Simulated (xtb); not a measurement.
Here is a job for xtb. It sets SbBr3 to a triplet, an excited state: the ground state is a closed-shell singlet.
```
$ xtb mol.xyz --gfn 0 --uhf 2 --gbsa thf --json

# file mol.xyz
4

Sb    -0.00080000    -0.00100000     0.98720000
Br     0.52170000    -2.12260000    -0.32890000
Br     1.57800000     1.51330000    -0.32940000
Br    -2.09900000     0.61030000    -0.32890000
```

Problem. What does this run give for the total energy, partial charges in atom order?

Solution. 
```
Quantity                                                           Value
-----------------------------  -----------------------------------------
total energy                                               -27.039915 Ry
partial charges in atom order  Sb1 0.64, Br2 -0.21, Br3 -0.21, Br4 -0.21
```
